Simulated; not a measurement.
The gradient vanishes at this geometry of H9NSi3.

```xyz
13

Si    -0.4497    -0.4872     1.1552
Si     1.5531    -0.6062    -0.0561
N      1.8713     0.9429    -0.7417
Si    -2.1939     0.2861    -0.2029
H     -0.3054     0.4265     2.3235
H     -0.8085    -1.8424     1.6638
H      1.4248    -1.7341    -1.0324
H      2.7011    -0.9414     0.8298
H      1.1528     1.4237    -1.2586
H      2.7817     1.1411    -1.1258
H     -1.8234     1.5949    -0.8119
H     -2.4497    -0.6769    -1.3084
H     -3.4540     0.4729     0.5655
```
Charge 0, spin multiplicity 1.

Q: Minimum or saddle, according to PBE0/def2-TZVP, restricted?

A: Minimum. Vibrational wavenumbers (cm⁻¹): 49, 79, 95, 165, 198, 334, 378, 385, 421, 456, 503, 565 (the lowest ones). Another start of this set ends 18.8 kcal/mol lower at this level ([SiH3]N([SiH3])[SiH3]; C3h).
